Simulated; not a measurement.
All-electron atom: Zr9+ in [Ar] 3d10 4s2 4f1 (not the ground configuration). Calculated with a radial shooting solver on a logarithmic mesh with Libxc functionals: scalar-relativistic Kohn-Sham, XLYP, spin-polarised, spherical densities, finite nucleus; open shells are filled with parallel spins first (spin-orbit coupling, left out, can overturn this in heavy ions); Fermi nuclear charge, rms radius 4.2694 fm.

Unscreened Slater integrals over Kohn-Sham orbitals (eV). They are taken over the spin-up orbitals. Empty in this configuration: 4p.

integral,value
"F0(4f,4f)",15.856
"F2(4f,4f)",8.4607
"F4(4f,4f)",5.5444
"F6(4f,4f)",4.0657
"F0(4f,4s)",18.189
"G3(4f,4s)",6.4278
"F0(4f,3d)",20.191
"F2(4f,3d)",3.7216
"F4(4f,3d)",1.5411
"G1(4f,3d)",2.1498
"G3(4f,3d)",1.2417
"G5(4f,3d)",0.85274
"F0(4f,3p)",20.202
"F2(4f,3p)",3.9443
"G2(4f,3p)",1.5563
"G4(4f,3p)",1.0137
"F0(4f,4p)",17.818
"F2(4f,4p)",9.0447
"G2(4f,4p)",8.1389
"G4(4f,4p)",5.5903
"F0(4s,4s)",22.440
"F0(4s,3d)",28.291
"G2(4s,3d)",2.6029
"F0(4s,3p)",28.173
"G1(4s,3p)",2.4564
"F0(4s,4p)",21.709
"G1(4s,4p)",14.866
"F0(3d,3d)",55.658
"F2(3d,3d)",27.342
"F4(3d,3d)",17.354
"F0(3d,3p)",54.163
"F2(3d,3p)",26.197
"G1(3d,3p)",30.828
"G3(3d,3p)",19.505
"F0(3d,4p)",26.898
"F2(3d,4p)",6.9029
"G1(3d,4p)",2.3361
"G3(3d,4p)",2.2688
"F0(3p,3p)",53.444
"F2(3p,3p)",26.907
"F0(3p,4p)",26.786
"F2(3p,4p)",7.0525
"G0(3p,4p)",1.8841
"G2(3p,4p)",2.2558
"F0(4p,4p)",21.062
"F2(4p,4p)",11.212

Derived for the open shells (J is the average intra-shell exchange parameter used in DFT+U). 4f: F4/F2 = 0.655, F6/F2 = 0.481, J = (286 F2 + 195 F4 + 250 F6)/6435 = 0.7020 eV.

The run behind this needed 0.3 s on one thread (processor not recorded).
